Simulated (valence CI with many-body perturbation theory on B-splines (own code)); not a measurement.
**E1 transitions of Md19+**

Method: valence CI with perturbative core correlation (CI+MBPT): four valence electrons over a frozen Dirac-Fock core [Xe] 4f14 5d10, radial functions for each j: 8 s, 8 p, 9 d, 9 f, 6 g, 3 h, 2 i, with the one-electron correlation potential Σ1, the two-electron term Σ2, the three-electron term Σ3, Breit, model QED; selected CI, second order for the rest (own B-spline code, finite nucleus).

No measured levels were compared; by estimate terms of the open shell hold to a few per cent of their energy, and close levels can change places; configurations with another count of f electrons can be misplaced by thousands of cm⁻¹. Core correlation moves these levels by up to 26000 cm⁻¹, and in measured spectra 5 to 20 % of such shifts remained as error; rates that hang on mixing are uncertain with them.

Lines 51 to 100 of 213 in falling wavelength, among levels below 249150 cm⁻¹, chosen from the strongest by gf and those to the six lowest levels. Wavelengths and rates use the calculated energies, so an error of 2000 cm⁻¹ moves a line at 64.12 nm by 1.3 % and its rate by three times that or more. Electric multipoles are in the length gauge, E1 and E2 with the static RPA response of the core. Weak lines are less certain than strong ones. Lines between different terms over intervals too small for the method are left out, as are lines whose strength nearly cancels. Where a level lies close to another of its J and parity, the split of strength between their lines is uncertain. The highest levels of a list are the least certain.

Levels are named by their leading jj configuration (3d3/2^4 stands for four electrons in 3d with j = 3/2), which in mixed levels can hold well under half, so a name can repeat and another be missing. Letters in brackets count levels of one name in rising energy.

| λ vac (nm) | Upper | Lower | A (s⁻¹) | S (a.u.) |
| --- | --- | --- | --- | --- |
| 64.12 | (5f5/2 5f7/2^2 6s) J=2 [c] | (5f5/2 6s^2 6p1/2) J=3 | 1.67e+06 | 1.09e-03 |
| 63.69 | (5f5/2^3 6s) J=2 [b] | (5f5/2 5f7/2 6s^2) J=3 | 1.91e+05 | 1.22e-04 |
| 63.40 | (5f5/2^2 5f7/2 6s) J=7 [c] | (5f7/2^2 6s^2) J=6 | 8.55e+06 | 1.61e-02 |
| 63.26 | (5f5/2^2 5f7/2 6s) J=6 [a] | (5f5/2 5f7/2 6s^2) J=5 | 5.24e+05 | 8.51e-04 |
| 63.14 | (5f5/2^2 5f7/2 6s) J=5 [a] | (5f5/2 5f7/2 6s^2) J=4 | 3.84e+06 | 5.25e-03 |
| 63.13 | (5f5/2^3 6s) J=4 | (5f5/2^2 6s^2) J=4 | 1.37e+06 | 1.53e-03 |
| 62.84 | (5f5/2^2 5f7/2 6s) J=1 [a] | (5f5/2 5f7/2 6s^2) J=2 | 4.16e+06 | 1.53e-03 |
| 62.80 | (5f5/2 5f7/2^2 6s) J=2 [d] | (5f5/2 6s^2 6p1/2) J=3 | 1.21e+06 | 7.37e-04 |
| 62.74 | (5f5/2^2 5f7/2 6s) J=5 [d] | (5f7/2^2 6s^2) J=6 | 3.54e+06 | 4.74e-03 |
| 62.33 | (5f5/2 5f7/2^2 6s) J=1 [a] | (5f7/2^2 6s^2) J=2 | 6.97e+06 | 2.50e-03 |
| 61.92 | (5f5/2^3 6s) J=3 | (5f5/2 5f7/2 6s^2) J=3 | 3.63e+05 | 2.97e-04 |
| 61.78 | (5f5/2^3 6s) J=3 | (5f5/2 5f7/2 6s^2) J=4 | 4.25e+04 | 3.47e-05 |
| 61.69 | (5f5/2^2 5f7/2 6s) J=2 [c] | (5f5/2 5f7/2 6s^2) J=1 | 2.77e+06 | 1.60e-03 |
| 61.48 | (5f5/2^2 5f7/2 6s) J=1 [b] | (5f5/2 5f7/2 6s^2) J=1 | 1.28e+06 | 4.41e-04 |
| 61.35 | (5f5/2^2 5f7/2 6s) J=3 [b] | (5f5/2 5f7/2 6s^2) J=2 | 2.32e+06 | 1.85e-03 |
| 61.00 | (5f5/2^2 5f7/2 6s) J=3 [d] | (5f7/2^2 6s^2) J=4 | 4.46e+05 | 3.49e-04 |
| 60.95 | (5f5/2 5f7/2^2 6s) J=3 [b] | (5f7/2^2 6s^2) J=2 | 4.32e+06 | 3.38e-03 |
| 60.80 | (5f5/2^2 5f7/2 6s) J=5 [a] | (5f5/2 5f7/2 6s^2) J=5 | 5.78e+04 | 7.05e-05 |
| 60.74 | (5f5/2^2 5f7/2 6s) J=4 [a] | (5f5/2 5f7/2 6s^2) J=3 | 3.03e+06 | 3.02e-03 |
| 60.66 | (5f5/2^2 5f7/2 6s) J=2 [a] | (5f5/2 5f7/2 6s^2) J=3 | 8.69e+05 | 4.79e-04 |
| 60.60 | (5f5/2^2 5f7/2 6s) J=4 [a] | (5f5/2 5f7/2 6s^2) J=4 | 8.46e+05 | 8.36e-04 |
| 60.24 | (5f5/2 5f7/2^2 6s) J=5 [a] | (5f7/2^2 6s^2) J=4 | 2.03e+06 | 2.41e-03 |
| 60.18 | (5f5/2 5f7/2^2 6s) J=2 [c] | (5f7/2^2 6s^2) J=2 | 2.04e+06 | 1.10e-03 |
| 60.07 | (5f5/2^2 5f7/2 6s) J=3 [a] | (5f5/2 5f7/2 6s^2) J=3 | 1.46e+05 | 1.09e-04 |
| 59.96 | (5f5/2^2 5f7/2 6s) J=3 [c] | (5f5/2 5f7/2 6s^2) J=2 | 5.65e+06 | 4.21e-03 |
| 59.93 | (5f5/2^2 5f7/2 6s) J=3 [a] | (5f5/2 5f7/2 6s^2) J=4 | 2.36e+05 | 1.76e-04 |
| 59.85 | (5f5/2^3 6s) J=5 | (5f5/2^2 6s^2) J=4 | 8.72e+05 | 1.02e-03 |
| 59.59 | (5f5/2^2 5f7/2 6s) J=1 [a] | (5f5/2^2 6s^2) J=0 | 1.71e+06 | 5.37e-04 |
| 59.36 | (5f5/2 5f7/2^2 6s) J=1 [b] | (5f7/2^2 6s^2) J=2 | 4.08e+06 | 1.26e-03 |
| 59.32 | (5f5/2^3 6s) J=1 | (5f5/2^2 6s^2) J=2 | 1.75e+07 | 5.40e-03 |
| 59.22 | (5f5/2 5f7/2^2 6s) J=6 [b] | (5f7/2^2 6s^2) J=6 | 4.11e+06 | 5.48e-03 |
| 59.19 | (5f5/2^2 5f7/2 6s) J=4 [d] | (5f7/2^2 6s^2) J=4 | 2.04e+06 | 1.88e-03 |
| 59.01 | (5f5/2 5f7/2^2 6s) J=2 [d] | (5f7/2^2 6s^2) J=2 | 1.15e+06 | 5.82e-04 |
| 58.89 | (5f5/2^2 5f7/2 6s) J=5 [b] | (5f5/2 5f7/2 6s^2) J=4 | 2.17e+06 | 2.40e-03 |
| 58.80 | (5f5/2^2 5f7/2 6s) J=1 [c] | (5f5/2 5f7/2 6s^2) J=1 | 3.23e+06 | 9.71e-04 |
| 58.79 | (5f5/2 5f7/2^2 6s) J=2 [a] | (5f5/2 5f7/2 6s^2) J=1 | 1.68e+06 | 8.44e-04 |
| 58.61 | (5f5/2^2 5f7/2 6s) J=1 [b] | (5f5/2 5f7/2 6s^2) J=2 | 9.48e+06 | 2.83e-03 |
| 58.44 | (5f5/2^2 5f7/2 6s) J=4 [a] | (5f5/2 5f7/2 6s^2) J=5 | 3.05e+04 | 2.70e-05 |
| 58.08 | (5f5/2^3 6s) J=2 [a] | (5f5/2^2 6s^2) J=2 | 1.05e+07 | 5.08e-03 |
| 57.99 | (5f5/2^2 5f7/2 6s) J=5 [c] | (5f5/2 5f7/2 6s^2) J=6 | 1.75e+06 | 1.86e-03 |
| 57.59 | (5f5/2^2 5f7/2 6s) J=6 [c] | (5f5/2 5f7/2 6s^2) J=6 | 1.14e+07 | 1.40e-02 |
| 57.58 | (5f5/2 5f7/2^2 6s) J=5 [b] | (5f7/2^2 6s^2) J=6 | 1.26e+06 | 1.31e-03 |
| 57.49 | (5f5/2^2 5f7/2 6s) J=4 [b] | (5f5/2 5f7/2 6s^2) J=3 | 1.31e+06 | 1.11e-03 |
| 57.36 | (5f5/2^2 5f7/2 6s) J=4 [b] | (5f5/2 5f7/2 6s^2) J=4 | 1.73e+06 | 1.45e-03 |
| 56.85 | (5f5/2^2 5f7/2 6s) J=5 [b] | (5f5/2 5f7/2 6s^2) J=5 | 8.76e+05 | 8.74e-04 |
| 56.71 | (5f5/2 5f7/2^2 6s) J=4 [b] | (5f7/2^2 6s^2) J=4 | 5.31e+06 | 4.30e-03 |
| 56.70 | (5f5/2^2 5f7/2 6s) J=3 [d] | (5f5/2 5f7/2 6s^2) J=2 | 5.53e+05 | 3.48e-04 |
| 56.42 | (5f5/2^2 5f7/2 6s) J=2 [b] | (5f5/2 5f7/2 6s^2) J=3 | 5.13e+04 | 2.28e-05 |
| 56.27 | (5f5/2^2 5f7/2 6s) J=4 [c] | (5f5/2 5f7/2 6s^2) J=3 | 3.54e+06 | 2.80e-03 |
| 56.16 | (5f5/2 5f7/2^2 6s) J=2 [a] | (5f5/2 5f7/2 6s^2) J=2 | 3.95e+06 | 1.73e-03 |

Time and hardware: the calculation behind this took 7.3 min on one thread of Arm Neoverse V1. The host was shared with other jobs.
